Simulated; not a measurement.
Born–Oppenheimer molecular dynamics of C5H7ClO (14 atoms, charge 0, multiplicity 1). It starts from a relaxed structure.

The calculation used RKS PBE-D4/STO-3G.

```json
{
  "ensemble": "NVE (velocity Verlet)",
  "time step": "0.5 fs",
  "steps asked": "166",
  "starting velocities drawn for": "700 K",
  "seed": "683866"
}
```

Frames 2.5 fs apart, positions in Å, forces in eV/Å.

Velocities at 50.0 fs (Å/ps):

```
C -1.98 0.64 -4.75
C 3.14 0.52 0.44
C 2.36 -3.46 0.08
Cl -1.46 -0.29 -0.07
C -2.81 3.77 2.70
C 0.47 -6.58 -2.31
O 1.59 3.46 1.60
H 3.38 17.14 11.42
H 29.49 8.54 13.56
H 17.55 -44.83 -3.79
H -35.81 3.88 6.67
H -11.31 34.54 -17.73
H 0.43 22.34 -1.20
H 8.10 -25.29 13.92
```

```xyz
14
Properties=species:S:1:pos:R:3:forces:R:3 time_fs=50.0 energy_less_start_eV=0.556 T=344
C -0.571 -0.597 2.091 1.01 -3.15 -0.80
C 0.130 -0.958 0.734 0.42 -0.35 -0.17
C -0.527 -0.156 -0.423 1.44 -0.35 0.00
Cl -2.179 -0.857 -0.883 0.16 0.45 -0.11
C 0.148 0.811 -1.027 -1.30 -0.12 -0.32
C 0.744 1.767 -1.760 0.19 -1.24 -0.09
O 1.582 1.425 -2.890 -0.29 1.78 0.62
H -1.651 -0.800 1.984 -0.02 -0.11 0.44
H -0.052 -1.203 2.902 -0.95 0.91 -0.50
H -0.387 0.439 2.144 0.11 2.29 1.05
H 0.236 -2.041 0.494 -1.02 -0.08 0.12
H 1.202 -0.681 0.775 0.00 0.68 0.16
H 0.709 2.828 -1.432 0.45 0.13 -0.46
H 1.213 0.509 -3.151 -0.19 -0.83 0.07
14
Properties=species:S:1:pos:R:3:forces:R:3 time_fs=52.5 energy_less_start_eV=0.477 T=395
C -0.573 -0.605 2.078 2.18 -1.94 0.21
C 0.138 -0.957 0.735 -0.64 0.20 -0.33
C -0.518 -0.166 -0.423 0.92 -0.04 -0.24
Cl -2.182 -0.858 -0.883 0.28 0.46 -0.07
C 0.138 0.820 -1.021 -1.32 -0.54 -0.21
C 0.745 1.750 -1.765 0.15 1.15 0.52
O 1.585 1.435 -2.886 -0.96 -0.75 -0.12
H -1.650 -0.763 2.024 -0.46 -0.33 0.26
H -0.015 -1.154 2.913 -1.26 0.48 -0.77
H -0.336 0.423 2.167 -0.14 2.15 0.80
H 0.126 -2.037 0.512 -0.01 -0.29 -0.03
H 1.178 -0.583 0.738 0.23 -0.28 0.36
H 0.723 2.866 -1.454 0.35 -1.47 -0.75
H 1.237 0.444 -3.110 0.67 1.22 0.38
14
Properties=species:S:1:pos:R:3:forces:R:3 time_fs=55.0 energy_less_start_eV=0.523 T=366
C -0.564 -0.621 2.066 0.92 4.07 0.08
C 0.143 -0.955 0.733 -0.96 0.10 -0.42
C -0.504 -0.175 -0.424 0.15 0.04 -0.36
Cl -2.185 -0.857 -0.884 0.42 0.45 -0.03
C 0.121 0.827 -1.016 -0.91 -0.34 -0.45
C 0.748 1.737 -1.768 0.12 0.61 0.37
O 1.584 1.444 -2.881 -0.69 -0.85 -0.10
H -1.669 -0.745 2.079 0.40 -0.27 -0.06
H -0.043 -1.083 2.888 0.09 -1.14 0.96
H -0.298 0.518 2.233 -1.13 -2.02 -0.20
H 0.014 -2.047 0.530 0.87 0.20 -0.07
H 1.166 -0.501 0.721 0.06 -1.21 0.43
H 0.757 2.830 -1.516 0.09 -0.35 -0.15
H 1.296 0.438 -3.050 0.55 0.71 0.01
14
Properties=species:S:1:pos:R:3:forces:R:3 time_fs=57.5 energy_less_start_eV=0.648 T=286
C -0.551 -0.619 2.055 -0.25 4.14 1.44
C 0.143 -0.953 0.730 -1.12 -0.22 -0.27
C -0.490 -0.185 -0.427 -0.57 0.00 -0.39
Cl -2.188 -0.856 -0.884 0.55 0.43 0.02
C 0.100 0.831 -1.014 -0.28 0.17 -0.86
C 0.750 1.727 -1.769 -0.05 -1.07 0.09
O 1.581 1.449 -2.877 -0.03 0.75 0.08
H -1.666 -0.743 2.130 0.80 -0.25 -0.51
H -0.072 -1.072 2.909 0.39 -1.27 0.67
H -0.320 0.513 2.290 -0.84 -1.90 -0.69
H -0.048 -2.047 0.543 1.25 0.37 -0.10
H 1.159 -0.488 0.730 0.26 -1.40 0.35
H 0.797 2.780 -1.586 -0.16 1.74 0.61
H 1.386 0.465 -2.990 0.06 -1.47 -0.45
14
Properties=species:S:1:pos:R:3:forces:R:3 time_fs=60.0 energy_less_start_eV=0.470 T=399
C -0.538 -0.599 2.051 0.05 -1.46 2.95
C 0.138 -0.952 0.726 -0.84 -0.03 0.24
C -0.478 -0.194 -0.432 -0.92 0.06 -0.43
Cl -2.189 -0.854 -0.885 0.61 0.37 0.06
C 0.077 0.837 -1.015 0.13 0.38 -0.99
C 0.753 1.713 -1.770 -0.15 0.88 0.47
O 1.578 1.457 -2.873 0.17 -0.96 -0.41
H -1.623 -0.757 2.151 -0.19 -0.40 -0.72
H -0.083 -1.129 2.961 -0.32 0.09 -1.46
H -0.388 0.416 2.311 0.34 2.26 0.04
H -0.039 -2.029 0.550 0.90 -0.30 -0.13
H 1.168 -0.556 0.759 0.53 -0.93 0.12
H 0.827 2.811 -1.625 -0.47 0.10 0.55
H 1.484 0.425 -2.953 0.17 -0.06 -0.29
14
Properties=species:S:1:pos:R:3:forces:R:3 time_fs=62.5 energy_less_start_eV=0.412 T=437
C -0.525 -0.584 2.061 -0.08 -2.43 2.22
C 0.129 -0.951 0.723 0.47 -0.07 0.74
C -0.471 -0.203 -0.439 -0.88 0.24 -0.46
Cl -2.189 -0.851 -0.885 0.61 0.30 0.09
C 0.055 0.844 -1.022 0.27 0.17 -0.86
C 0.755 1.704 -1.768 -0.19 2.47 0.67
O 1.576 1.460 -2.870 0.60 -2.49 -0.75
H -1.590 -0.793 2.130 -0.85 -0.33 -0.67
H -0.107 -1.186 2.939 0.02 0.60 -1.22
H -0.442 0.433 2.333 0.60 2.20 0.18
H 0.022 -2.028 0.550 0.12 -0.61 -0.06
H 1.204 -0.678 0.794 0.01 -0.21 -0.19
H 0.830 2.851 -1.631 -0.59 -1.46 0.33
H 1.589 0.382 -2.933 -0.10 1.61 -0.04
14
Properties=species:S:1:pos:R:3:forces:R:3 time_fs=65.0 energy_less_start_eV=0.416 T=434
C -0.514 -0.579 2.081 -1.99 1.96 0.03
C 0.122 -0.951 0.723 1.86 -1.23 0.83
C -0.468 -0.211 -0.448 -0.61 0.38 -0.38
Cl -2.188 -0.848 -0.885 0.56 0.23 0.10
C 0.034 0.852 -1.032 0.29 -0.22 -0.64
C 0.756 1.705 -1.763 -0.23 1.10 0.33
O 1.576 1.456 -2.870 0.73 -0.67 -0.58
H -1.598 -0.846 2.071 0.17 0.32 -0.30
H -0.126 -1.215 2.855 1.04 -0.39 1.13
H -0.461 0.560 2.360 0.30 -2.26 -0.61
H 0.089 -2.057 0.548 -0.72 0.22 0.13
H 1.240 -0.812 0.819 -0.64 0.68 -0.42
H 0.800 2.816 -1.616 -0.39 -0.32 0.29
H 1.688 0.419 -2.917 -0.38 0.21 0.09
14
Properties=species:S:1:pos:R:3:forces:R:3 time_fs=67.5 energy_less_start_eV=0.651 T=284
C -0.512 -0.567 2.102 -2.04 0.71 -1.16
C 0.124 -0.957 0.728 1.79 -1.57 0.60
C -0.468 -0.217 -0.459 -0.27 0.36 -0.09
Cl -2.187 -0.845 -0.885 0.47 0.16 0.09
C 0.014 0.858 -1.046 0.30 -0.66 -0.41
C 0.756 1.712 -1.757 -0.16 -1.26 -0.25
O 1.578 1.449 -2.872 0.27 1.84 -0.25
H -1.599 -0.882 1.996 0.75 0.72 0.38
H -0.091 -1.258 2.825 0.56 0.13 1.10
H -0.462 0.575 2.357 0.23 -2.29 -0.35
H 0.115 -2.076 0.552 -1.26 0.55 0.22
H 1.243 -0.907 0.820 -0.29 1.35 -0.42
H 0.746 2.769 -1.583 -0.11 1.71 0.29
H 1.767 0.464 -2.895 -0.25 -1.75 0.25
14
Properties=species:S:1:pos:R:3:forces:R:3 time_fs=70.0 energy_less_start_eV=0.609 T=310
C -0.519 -0.553 2.118 0.38 -4.99 -1.35
C 0.135 -0.970 0.735 0.46 -0.39 0.25
C -0.470 -0.221 -0.471 -0.02 0.21 0.37
Cl -2.184 -0.841 -0.885 0.35 0.07 0.08
C -0.004 0.862 -1.062 0.29 -1.02 -0.17
C 0.755 1.714 -1.752 -0.22 0.22 -0.10
O 1.581 1.448 -2.875 0.52 0.15 -0.04
H -1.563 -0.878 1.942 -0.26 0.42 0.78
H -0.027 -1.289 2.854 -0.85 1.62 -0.40
H -0.447 0.475 2.336 0.38 2.08 0.65
H 0.069 -2.067 0.569 -1.09 -0.08 0.14
H 1.232 -0.924 0.796 0.53 1.27 -0.26
H 0.687 2.802 -1.537 0.22 0.11 -0.29
H 1.827 0.429 -2.859 -0.71 0.33 0.33
14
Properties=species:S:1:pos:R:3:forces:R:3 time_fs=72.5 energy_less_start_eV=0.517 T=369
C -0.524 -0.561 2.127 1.96 -2.99 -1.54
C 0.148 -0.985 0.744 -0.38 0.72 -0.17
C -0.471 -0.224 -0.480 0.02 0.00 0.84
Cl -2.181 -0.837 -0.885 0.20 -0.02 0.06
C -0.020 0.860 -1.079 0.46 -1.02 -0.09
C 0.753 1.717 -1.746 -0.39 1.65 0.03
O 1.587 1.448 -2.878 0.52 -0.78 0.46
H -1.543 -0.850 1.933 -1.38 -0.05 0.75
H -0.007 -1.235 2.869 -0.85 0.80 -0.07
H -0.411 0.474 2.347 0.18 1.62 0.40
H -0.038 -2.061 0.595 -0.19 -0.33 0.01
H 1.246 -0.870 0.757 0.18 0.42 -0.05
H 0.640 2.845 -1.506 0.53 -1.37 -0.72
H 1.846 0.406 -2.805 -0.86 1.34 0.10
14
Properties=species:S:1:pos:R:3:forces:R:3 time_fs=75.0 energy_less_start_eV=0.529 T=362
C -0.521 -0.582 2.127 0.33 3.11 -2.09
C 0.159 -0.997 0.752 -0.90 0.70 -0.60
C -0.473 -0.227 -0.486 -0.05 -0.14 1.14
Cl -2.178 -0.834 -0.884 0.04 -0.11 0.03
C -0.034 0.854 -1.097 0.81 -0.65 -0.16
C 0.749 1.727 -1.742 -0.33 0.37 -0.48
O 1.594 1.445 -2.880 -0.27 0.91 0.93
H -1.592 -0.820 1.970 0.03 0.10 0.74
H -0.030 -1.140 2.888 0.32 -1.17 1.53
H -0.367 0.556 2.378 -0.47 -2.14 -0.66
H -0.157 -2.069 0.621 0.97 0.31 -0.11
H 1.269 -0.791 0.715 -0.68 -0.57 0.22
H 0.623 2.818 -1.515 0.43 -0.20 -0.44
H 1.818 0.449 -2.744 -0.24 -0.51 -0.03
14
Properties=species:S:1:pos:R:3:forces:R:3 time_fs=77.5 energy_less_start_eV=0.652 T=283
C -0.516 -0.590 2.119 -0.22 2.50 0.11
C 0.166 -1.005 0.757 -1.86 0.69 -0.74
C -0.475 -0.231 -0.486 -0.09 -0.05 1.12
Cl -2.175 -0.830 -0.884 -0.11 -0.21 0.00
C -0.044 0.844 -1.115 1.09 -0.25 -0.10
C 0.744 1.739 -1.739 -0.19 -1.76 -1.06
O 1.600 1.446 -2.878 -0.66 1.42 1.24
H -1.639 -0.786 2.048 1.36 0.12 0.28
H -0.044 -1.100 2.978 -0.21 -0.64 -0.09
H -0.348 0.531 2.375 -0.46 -1.58 -0.78
H -0.220 -2.063 0.640 1.53 0.29 -0.29
H 1.257 -0.744 0.686 -0.39 -0.98 0.42
H 0.631 2.785 -1.549 0.07 1.81 0.11
H 1.775 0.466 -2.686 0.14 -1.37 -0.23
```

Of the whole run (83 fs, mean temperature of the second half 337 K): The conserved energy stayed within 0.58 meV per atom of its start (net change 0.18 meV per atom), so the integration is sound. The temperature averaged 0.48 of the 700 K drawn at the start: a run that starts near a minimum puts about half its kinetic energy into the potential. A run of 0.083 ps of so small a system gives no equilibrium averages. Limits of this set-up: minimal basis.

Time of the run: 6.1 min on 1 CPU thread of a shared host.
